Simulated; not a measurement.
The numbers below are computed, except where a source is named.
Effect of the nuclear size on neutral meitnerium, [Rn] 5f14 6d7 7s2. Level of theory: Dirac Kohn-Sham, relativistic LDA (MacDonald-Vosko exchange, VWN5 correlation), spin-unpolarised, spherical densities, finite nucleus; open shells are shared between the two j in proportion to 2j + 1; Fermi nuclear charge, rms radius 6.02 fm (a radial shooting solver on a logarithmic mesh with Libxc functionals). The rms radius is varied about that value; shifts are against it.

rms radius (fm) = 5.1407: total energy shift (eV) -532; density at nucleus (e/bohr^3) 2.996e+07; 1s1/2 shift (meV) -191000; 2s1/2 shift (meV) -39200; 6s1/2 shift (meV) -178; 6p1/2 shift (meV) -16.9; 7s1/2 shift (meV) -16.7; 6d5/2 shift (meV) 7.42; 7p1/2 (empty) shift (meV) 1.35
rms radius (fm) = 5.7487: total energy shift (eV) -165; density at nucleus (e/bohr^3) 2.721e+07; 1s1/2 shift (meV) -59400; 2s1/2 shift (meV) -12200; 6s1/2 shift (meV) -55.4; 6p1/2 shift (meV) -5.28; 7s1/2 shift (meV) -5.18; 6d5/2 shift (meV) 2.30; 7p1/2 (empty) shift (meV) 0.418
rms radius (fm) = 6.0196: total energy shift (eV) 0; density at nucleus (e/bohr^3) 2.615e+07; 1s1/2 shift (meV) 0.000; 2s1/2 shift (meV) 0.000; 6s1/2 shift (meV) 0.000; 6p1/2 shift (meV) 0.000; 7s1/2 shift (meV) 0.000; 6d5/2 shift (meV) 0.000; 7p1/2 (empty) shift (meV) 0.000
rms radius (fm) = 6.5493: total energy shift (eV) 326; density at nucleus (e/bohr^3) 2.432e+07; 1s1/2 shift (meV) 117000; 2s1/2 shift (meV) 24000; 6s1/2 shift (meV) 109; 6p1/2 shift (meV) 10.5; 7s1/2 shift (meV) 10.2; 6d5/2 shift (meV) -4.55; 7p1/2 (empty) shift (meV) -0.823
rms radius (fm) = 6.6517: total energy shift (eV) 390; density at nucleus (e/bohr^3) 2.399e+07; 1s1/2 shift (meV) 140000; 2s1/2 shift (meV) 28700; 6s1/2 shift (meV) 130; 6p1/2 shift (meV) 12.5; 7s1/2 shift (meV) 12.2; 6d5/2 shift (meV) -5.44; 7p1/2 (empty) shift (meV) -0.982

Slopes of the eigenvalues against <r^2> in GHz/fm^2, as finite differences over the two radii next to the reference (eigenvalue slopes, not the field-shift constants of lines): 1s1/2 4340000, 2s1/2 889000, 6s1/2 4040, 6p1/2 387, 7s1/2 378, 6d5/2 -168, 7p1/2 (empty) -30.5.

Time and hardware: 5 timed runs behind this took 0.16 to 0.17 s of wall time each (median 0.16 s), on one thread (processor not recorded).
